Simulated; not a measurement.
Harmonic frequencies (cm⁻¹) at PBE0-D4/def2-TZVP from the program: 167, 335, 479, 541, 611, 665, 746, 817, 894, 1004, 1013, 1081, 1293, 1442, 1913, 2655, 3089, 3143.

Q: Which molecule is it?
A. `[Cl][Al]1[CH2][SiH2]1`
B. `C=C=CO`
C. `[BH]1C=[CH][AlH]1`
D. `N=C=CN`

A: C.

Wall-clock times of runs on species here: PBE0-D4/def2-TZVP vibrational analysis (4 runs), 57 s to 2.4 min each. They ran on 2 threads of Arm Neoverse V1 or Intel Xeon Platinum 8581C. Shared hosts; development build.
